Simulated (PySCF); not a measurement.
C6H6O, SMILES C#CCC1=CCO1.

Coordinates come from a B3LYP-D3(BJ)/def2-SVP optimisation. The structure was generated by enumeration, and PubChem lists no compound with its InChIKey, so it may never have been made. One conformer was computed; it need not be the lowest.

Method: PBE/def2-TZVP in PySCF.

Isolated molecule, no solvent.

The total energy is -307.06393 hartree. The highest occupied level comes out as -5.38 eV, the lowest empty level is -0.67 eV and the orbital gap is 4.71 eV. The dipole moment is 1.35 D. The quadrupole, principal values (traceless, Buckingham form, about the centre of nuclear charge) is -5.64, 0.71, 4.93 D·Å and the mean static polarisability is 71.4 bohr³ (10.58 Å³). The polarisability, principal values is 54.9, 63.5, 95.8 bohr³.
